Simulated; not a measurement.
Two isomers of C3H9AlO: A = `CO[CH](C)[AlH2]`, B = `CC(C)[O][AlH2]`.

Calculated with an electronic-structure code (gas phase, PBE0-D4/def2-TZVP geometries, no zero-point term in ΔE). CCSD(T)/CBS is the MP2 limit (def2-TZVPP, def2-QZVPP) plus CCSD(T) − MP2 in def2-TZVPP, frozen cores. Functionals use def2-TZVPP. One conformer a species, not always the lowest.

A:

```xyz
14

C     1.798    0.834    0.383
O     1.067    0.057   -0.512
C    -0.336    0.171   -0.302
C    -1.026   -0.556   -1.446
Al   -0.925   -0.637    1.426
H     1.573    1.905    0.273
H     2.859    0.672    0.185
H     1.597    0.549    1.431
H    -0.619    1.237   -0.358
H    -2.112   -0.453   -1.373
H    -0.711   -0.146   -2.411
H    -0.783   -1.623   -1.453
H    -2.403   -0.362    1.951
H     0.021   -1.648    2.207
```

B:

```xyz
14

C    -0.371    1.074   -1.314
C     0.088   -0.214   -0.659
C     1.403   -0.037    0.075
O    -0.928   -0.690    0.183
Al   -1.268   -1.025    1.795
H    -1.327    0.923   -1.819
H    -0.500    1.858   -0.562
H     0.360    1.421   -2.049
H     0.230   -0.967   -1.447
H     1.724   -0.973    0.538
H     1.307    0.717    0.863
H     2.188    0.288   -0.612
H    -2.731   -1.543    2.082
H    -0.174   -0.831    2.925
```

Q: Which isomer does CCSD(T)/CBS put lower? Give the gap. (An estimate is asked.)

A: The calculation gave: B, by 228.5 kJ/mol.

Q: Give E(B) − E(A) in kJ/mol with LDA (SPW92), BLYP-D4, CCSD(T)/def2-SVP, PBE0-D4, CCSD(T)/def2-TZVPP, B2PLYP, r2SCAN-D4. (Estimate.)

A: the program gave: LDA (SPW92) -213.8, BLYP-D4 -216.2, CCSD(T)/def2-SVP -228.1, PBE0-D4 -216.4, CCSD(T)/def2-TZVPP -227.1, B2PLYP -227.7, r2SCAN-D4 -224.8. None reverses the order clearly.

Q: Does the order hold for the free energy at 298.15 K (harmonic terms from PBE0-D4)? (Best estimate.)

A: the program gave: Yes: G(B) − G(A) = -224.0 kJ/mol, for one conformer each. Modes under 60 cm⁻¹, often nearly free rotors, make the harmonic entropy too high.

Largest T1 diagnostic: 0.012.

From PBE to PBE0 (25 % exact exchange), in def2-TZVPP and without D4, E(B) − E(A) moves by −7.6 kJ/mol. Leaving LDA and LC-ωPBE aside and taking each functional with its dispersion term where it has one, the values, not all of them listed here, spread over 22.3 kJ/mol, from BHLYP-D4 to revPBE-D4. LDA lies −5.3 kJ/mol from PBE without D4.

Wall times of runs on species here (14 atoms): revPBE-D4/def2-TZVPP single point (2 runs), 1.3 to 2.7 s each; PBE-D4/def2-TZVPP single point (2 runs), 1.7 to 3.5 s each; PBE0-D4/def2-TZVPP single point (2 runs), 2 to 3.9 s each; CCSD(T)/def2-SVP single point (2 runs), 3.8 to 9 s each; PBE0-D4/def2-TZVP relaxation (2 runs), 29 to 75 s each; CCSD(T)/def2-TZVPP single point (2 runs), 1.9 to 5.1 min each. They ran on 4 threads of Arm Neoverse V1 or Intel Xeon Platinum 8581C. The hosts were shared, so the times are rough. The program was a development build.
